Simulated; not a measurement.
Born–Oppenheimer molecular dynamics of C$_{2}$H$_{6}$ClGeN (11 atoms, charge 0, multiplicity 1). It starts at the highest image of a converged band. Of that band: The profile has 2 maxima (images 2, 4) with wells between them (image 3): this band takes more than one step, which may be the mechanism or a detour left from its start path. Neighbouring images differ by up to 3.5 eV, so the band resolves the path poorly. A vibrational analysis at the climbing image gives one clearly imaginary mode, 2060i cm⁻¹: a first-order saddle point.

These are results of RKS B3LYP/def2-SVP, not measurements.

* ensemble: NVE (velocity Verlet)
* time step: 0.5 fs
* steps asked: 200
* starting velocities drawn for: 100 K
* seed: 8489

Frames 2.5 fs apart, positions in Å, forces in eV/Å.

Velocities at 30 fs (Å/ps):

```
N -6.43 -6.15 -1.97
C 12.38 10.43 -8.04
Ge -0.18 -0.97 1.57
C 0.42 3.36 2.00
Cl -0.19 -0.77 -0.77
H -20.38 13.24 77.49
H -33.72 -39.60 -59.34
H -12.98 6.41 -9.35
H 12.22 22.96 3.26
H 10.08 6.72 -3.20
H 1.21 8.28 4.42
```

```xyz
11
Properties=species:S:1:pos:R:3:forces:R:3 time_fs=30 energy_less_start_eV=-0.906 T=879
N 0.273 1.690 1.725 3.20 4.07 -1.40
C 0.288 1.455 0.462 -0.19 -1.26 -1.54
Ge -0.862 -0.101 -0.277 0.69 0.44 0.65
C 0.500 -1.186 -1.257 -0.37 -0.35 -0.13
Cl 1.692 -1.973 -0.131 -0.16 0.14 0.06
H -0.428 1.227 2.240 -0.61 -0.05 2.39
H 0.977 2.680 1.977 -2.91 -3.63 0.38
H -1.683 -1.169 0.585 0.22 0.48 -0.15
H -1.809 0.675 -1.219 -0.08 -0.21 -0.19
H -0.014 -2.020 -1.787 0.36 0.49 0.01
H 1.089 -0.552 -1.936 -0.16 -0.14 -0.08
11
Properties=species:S:1:pos:R:3:forces:R:3 time_fs=32.5 energy_less_start_eV=-1.462 T=1343
N 0.261 1.682 1.719 -2.02 -0.93 0.43
C 0.318 1.477 0.438 -1.16 -2.31 -0.85
Ge -0.862 -0.103 -0.273 0.86 0.96 0.18
C 0.501 -1.178 -1.252 -0.03 0.07 -0.02
Cl 1.691 -1.975 -0.133 -0.15 0.15 0.09
H -0.462 1.277 2.466 2.05 1.08 -1.41
H 0.819 2.490 1.852 0.51 1.17 1.98
H -1.709 -1.139 0.559 0.14 0.34 0.06
H -1.780 0.724 -1.216 -0.06 -0.37 -0.16
H 0.019 -1.993 -1.797 0.00 -0.06 -0.29
H 1.087 -0.536 -1.927 -0.14 -0.10 -0.02
11
Properties=species:S:1:pos:R:3:forces:R:3 time_fs=35 energy_less_start_eV=-0.936 T=896
N 0.239 1.666 1.713 -3.92 -4.07 0.04
C 0.342 1.488 0.411 -1.88 -2.72 0.45
Ge -0.862 -0.104 -0.268 1.09 1.41 -0.34
C 0.501 -1.170 -1.247 0.07 0.12 0.06
Cl 1.690 -1.976 -0.135 -0.15 0.16 0.09
H -0.391 1.381 2.620 1.41 0.07 -2.72
H 0.724 2.423 1.848 3.70 5.80 2.59
H -1.728 -1.091 0.536 -0.08 0.01 0.35
H -1.756 0.752 -1.223 -0.03 -0.45 -0.10
H 0.053 -1.968 -1.823 -0.25 -0.40 -0.38
H 1.077 -0.525 -1.919 0.03 0.09 -0.03
11
Properties=species:S:1:pos:R:3:forces:R:3 time_fs=37.5 energy_less_start_eV=-0.825 T=807
N 0.203 1.638 1.708 3.91 6.09 -0.48
C 0.356 1.485 0.385 -2.11 -2.31 2.10
Ge -0.860 -0.105 -0.264 1.16 1.47 -0.58
C 0.501 -1.162 -1.243 -0.18 -0.54 -0.48
Cl 1.689 -1.978 -0.136 -0.15 0.17 0.06
H -0.241 1.487 2.626 -0.79 -1.46 -0.86
H 0.807 2.628 1.977 -1.63 -3.03 -0.34
H -1.750 -1.041 0.533 -0.24 -0.25 0.50
H -1.733 0.753 -1.236 -0.04 -0.41 -0.09
H 0.074 -1.963 -1.869 -0.05 0.09 0.12
H 1.069 -0.509 -1.912 0.12 0.19 0.03
11
Properties=species:S:1:pos:R:3:forces:R:3 time_fs=40 energy_less_start_eV=-0.176 T=254
N 0.183 1.633 1.699 5.28 6.39 -3.83
C 0.361 1.471 0.371 -2.07 -1.66 3.27
Ge -0.858 -0.104 -0.261 0.96 1.12 -0.47
C 0.501 -1.156 -1.240 -0.13 -0.76 -0.91
Cl 1.688 -1.979 -0.138 -0.16 0.17 0.03
H -0.138 1.509 2.595 -2.28 -2.27 2.27
H 0.815 2.691 2.096 -1.54 -3.02 -1.29
H -1.786 -1.004 0.559 -0.05 -0.14 0.37
H -1.713 0.730 -1.255 -0.09 -0.28 -0.12
H 0.091 -1.954 -1.908 0.05 0.38 0.47
H 1.067 -0.482 -1.903 0.03 0.07 0.22
11
Properties=species:S:1:pos:R:3:forces:R:3 time_fs=42.5 energy_less_start_eV=-0.967 T=930
N 0.184 1.655 1.678 3.00 4.51 1.95
C 0.355 1.448 0.371 -1.78 -1.22 2.36
Ge -0.855 -0.102 -0.258 0.70 0.68 -0.16
C 0.500 -1.154 -1.242 0.16 -0.26 -0.57
Cl 1.686 -1.979 -0.139 -0.16 0.14 -0.01
H -0.155 1.403 2.650 -0.95 -1.65 -1.88
H 0.732 2.575 2.137 -0.90 -2.08 -2.03
H -1.823 -0.976 0.607 0.30 0.11 0.06
H -1.698 0.690 -1.281 -0.17 -0.15 -0.16
H 0.110 -1.925 -1.923 -0.15 -0.04 0.17
H 1.068 -0.452 -1.881 -0.03 -0.04 0.28
11
Properties=species:S:1:pos:R:3:forces:R:3 time_fs=45 energy_less_start_eV=-1.065 T=1013
N 0.197 1.694 1.663 -3.73 -6.34 -0.67
C 0.340 1.420 0.384 -1.29 -0.54 1.32
Ge -0.851 -0.099 -0.255 0.45 0.38 -0.03
C 0.499 -1.153 -1.247 0.32 0.21 0.18
Cl 1.684 -1.980 -0.141 -0.16 0.10 -0.03
H -0.231 1.203 2.614 0.12 0.17 -2.93
H 0.617 2.371 2.081 4.24 6.36 2.58
H -1.844 -0.941 0.658 0.53 0.24 -0.14
H -1.694 0.641 -1.316 -0.16 -0.07 -0.09
H 0.119 -1.900 -1.928 -0.35 -0.50 -0.29
H 1.067 -0.423 -1.844 0.03 -0.01 0.09
11
Properties=species:S:1:pos:R:3:forces:R:3 time_fs=47.5 energy_less_start_eV=-1.695 T=1544
N 0.197 1.712 1.647 -1.61 -3.15 2.30
C 0.319 1.389 0.403 -0.39 0.32 -0.33
Ge -0.847 -0.097 -0.252 0.23 0.28 -0.23
C 0.501 -1.151 -1.251 0.05 -0.14 0.28
Cl 1.682 -1.980 -0.142 -0.14 0.04 -0.04
H -0.300 1.016 2.413 1.00 2.16 -1.65
H 0.696 2.449 2.129 0.46 0.49 -0.11
H -1.834 -0.893 0.702 0.47 0.13 -0.12
H -1.698 0.587 -1.355 -0.07 -0.04 0.09
H 0.110 -1.899 -1.946 -0.10 -0.10 -0.04
H 1.069 -0.395 -1.802 0.09 0.01 -0.15
11
Properties=species:S:1:pos:R:3:forces:R:3 time_fs=50 energy_less_start_eV=-0.903 T=875
N 0.189 1.713 1.638 0.93 0.51 2.19
C 0.295 1.359 0.420 0.70 1.13 -1.99
Ge -0.842 -0.094 -0.249 0.06 0.16 -0.66
C 0.502 -1.150 -1.254 -0.13 -0.39 0.09
Cl 1.680 -1.980 -0.143 -0.13 -0.02 -0.04
H -0.317 0.946 2.124 0.33 1.67 1.73
H 0.833 2.607 2.202 -2.18 -3.16 -1.75
H -1.798 -0.838 0.740 0.18 -0.15 0.04
H -1.707 0.531 -1.390 0.02 0.00 0.28
H 0.096 -1.905 -1.967 0.21 0.42 0.35
H 1.075 -0.367 -1.769 -0.01 -0.16 -0.23
11
Properties=species:S:1:pos:R:3:forces:R:3 time_fs=52.5 energy_less_start_eV=-0.295 T=356
N 0.185 1.717 1.639 2.48 2.95 0.44
C 0.276 1.335 0.428 1.63 1.77 -3.06
Ge -0.838 -0.090 -0.246 -0.08 -0.12 -0.96
C 0.503 -1.151 -1.256 0.06 0.07 0.35
Cl 1.677 -1.981 -0.145 -0.10 -0.09 -0.04
H -0.325 0.958 1.936 -1.70 -1.08 4.31
H 0.850 2.590 2.176 -2.23 -3.06 -1.49
H -1.751 -0.792 0.779 -0.11 -0.42 0.19
H -1.715 0.475 -1.408 0.03 0.09 0.33
H 0.092 -1.888 -1.969 0.16 0.22 0.15
H 1.080 -0.349 -1.749 -0.13 -0.33 -0.22
11
Properties=species:S:1:pos:R:3:forces:R:3 time_fs=55 energy_less_start_eV=-0.893 T=855
N 0.189 1.730 1.641 -3.36 -4.79 -1.22
C 0.264 1.320 0.420 2.02 2.20 -2.68
Ge -0.834 -0.087 -0.245 -0.18 -0.42 -0.87
C 0.504 -1.151 -1.256 0.25 0.55 0.89
Cl 1.674 -1.981 -0.147 -0.06 -0.15 -0.03
H -0.407 0.945 1.982 0.47 1.96 2.80
H 0.746 2.405 2.070 1.27 1.47 1.30
H -1.709 -0.770 0.830 -0.14 -0.44 0.19
H -1.722 0.424 -1.407 -0.09 0.19 0.22
H 0.097 -1.861 -1.964 -0.12 -0.36 -0.32
H 1.079 -0.349 -1.742 -0.05 -0.22 -0.26
11
Properties=species:S:1:pos:R:3:forces:R:3 time_fs=57.5 energy_less_start_eV=-1.277 T=1187
N 0.178 1.722 1.637 -5.54 -7.19 -2.30
C 0.262 1.315 0.400 1.51 2.31 -0.35
Ge -0.830 -0.085 -0.244 -0.45 -0.83 -0.41
C 0.506 -1.149 -1.252 0.03 0.21 0.68
Cl 1.671 -1.982 -0.148 -0.01 -0.17 -0.02
H -0.470 1.031 2.193 1.39 2.33 0.45
H 0.741 2.331 2.057 3.18 3.56 2.46
H -1.675 -0.773 0.890 0.10 -0.19 -0.14
H -1.735 0.385 -1.393 -0.24 0.26 0.06
H 0.096 -1.851 -1.975 -0.07 -0.29 -0.12
H 1.076 -0.361 -1.752 0.11 0.02 -0.30
```

Of the whole run (100 fs, mean temperature of the second half 876 K): The conserved energy stayed within 2.1 meV per atom of its start (net change -1 meV per atom), so there is no drift, though single steps change it by up to 26 meV in the whole system, a sign of fast motions only just resolved. The kinetic energy rose, since the run started high on the potential surface and went downhill. A run of 0.1 ps of so small a system gives no equilibrium averages. The orbitals stay closed-shell, which can raise the energy where a bond breaks towards radicals; this wasn't checked here.

Time of the run: 5.9 min on 2 threads of AMD EPYC 9R45 96-Core Processor (Zen 5), on a shared host, peak memory 0.34 GiB.
